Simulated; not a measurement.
`NC[SiH2]BF` + acetic acid → `CC(=O)OBF` + `NC[SiH3]`  (cleavage of the B–Si bond)

Program: an electronic-structure code. Geometries: PBE0-D4/def2-TZVP. ΔE: electronic, gas phase. CBS: MP2 limit from def2 TZ/QZ plus the TZ coupled-cluster correction, frozen cores. Functionals use def2-TZVPP. B3LYP here is the variant with VWN-RPA as its local correlation; programs differ in this. Each species was taken in one conformer, which may not be the lowest.

```tsv
level	ΔE (kJ/mol)	difference from CCSD(T)/CBS
PBE-D4	-128.8	16.3
r2SCAN-D4	-143.4	1.7
PBE0-D4	-135.5	9.6
B3LYP-D4	-146.1	-1.0
ωB97X-V	-142.0	3.1
ωB97M-V	-147.5	-2.4
B2PLYP	-149.1	-4.0
PBE	-128.7	16.4
r2SCAN	-143.4	1.7
PBE0	-135.5	9.6
B3LYP	-145.8	-0.7
HF/def2-TZVPP	-163.0	-17.9
MP2/def2-TZVPP	-151.8	-6.7
SCS-MP2/def2-TZVPP	-152.6	-7.5
CCSD/def2-TZVPP	-148.6	-3.5
CCSD(T)/def2-TZVPP	-147.0	-1.9
HF/def2-QZVPP	-164.3	-19.2
MP2/def2-QZVPP	-151.1	-6.0
SCS-MP2/def2-QZVPP	-152.0	-6.9
HF/CBS(def2)	-164.5	-19.4
MP2/CBS(def2)	-149.9	-4.8
CCSD/CBS(def2)	-146.6	-1.5
CCSD(T)/CBS	-145.1	0
```

Largest T1 diagnostic among the species: 0.015.

In def2-TZVPP, CCSD(T) changes the Hartree–Fock value by +16.0 kJ/mol (the triples alone add +1.5 kJ/mol) and MP2 changes it by +11.2 kJ/mol. From PBE to PBE0 (25 % exact exchange), in def2-TZVPP and without D4, ΔE moves by −6.8 kJ/mol.

CCSD(T)/CBS has its own doubt, a few kJ/mol and more with outer-core shells, so smaller differences from it don't rank the levels.

Wall-clock times of runs on species here (8 to 12 atoms): PBE0-D4/def2-TZVPP single point (4 runs), 1.1 to 2.4 s each; r2SCAN-D4/def2-TZVPP single point (4 runs), 1.6 to 3.9 s each; MP2/def2-QZVPP single point (4 runs), 8.5 to 19 s each; PBE0-D4/def2-TZVP vibrational analysis (3 runs), 43 s to 1.7 min each. They ran on 2 to 4 threads of AMD EPYC 7R43 or Arm Neoverse V2 (where recorded). Some hosts were shared, and the program was a development build.
